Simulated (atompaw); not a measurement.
B: PAW (atompaw) pseudisation with PBEsol, scalar-relativistic reference atom.

| Quantity | Value |
| --- | --- |
| Element | boron |
| Generator | atompaw 4.2.0.5 |
| Type | PAW |
| Functional | PBEsol |
| Relativity | scalar-relativistic |
| Frozen core | [He] |
| Valence charge | 3 |
| Reference configuration | 2s2 2p1 |
| Partial waves | 2s (bound): rc 1.90 bohr; 2s channel at -0.05 Ry: rc 3.00 bohr; 2p (bound): rc 3.00 bohr; 2p channel at 0.9 Ry: rc 3.00 bohr |
| Local potential | bessel scheme, radius 2.55 bohr |
| Core correction | smooth core density matched at 2.25 bohr |
| Augmentation charge | besselshape compensation charge, radius 2.35 bohr; PAW radius 3.00 bohr; waves and projectors: custom polynom2 7 10 vanderbiltortho |

All-electron outer shells of the reference configuration (PBEsol, scalar-relativistic, ld1.x):

| shell | level (eV) | outermost node (bohr) | outermost maximum (bohr) |
| --- | --- | --- | --- |
| 1s | -179.55 | – | 0.21 |
| 2s | -9.36 | 0.46 | 1.52 |
| 2p | -3.56 | – | 1.59 |

What the tests gave:

```
Cutoffs needed                                           : 8 Ry and 15 Ry (the cutoffs (Ry, on a coarse ladder) from which the occupation-weighted sum of valence levels, in a spherical-Bessel basis at the reference potential, stays within 10 and 1 mRy of its value at 400 Ry)
Ghost test                                               : no extra level below or beside the all-electron valence levels (s, p, d, f tested) (spherical-Bessel basis up to 400 Ry, 20 bohr box)
Lowest eigenvalue of the overlap operator                : 0.33 (s channel)
Overlap eigenvalues printed by atompaw (projector basis) : 0.24, 1.99, 2.28e+03, 2.55e+03
Share of each valence orbital outside the PAW sphere     : 2s 12 %, 2p 23 %
```

Generation and tests took about 0.94 s on one core of a shared server CPU.
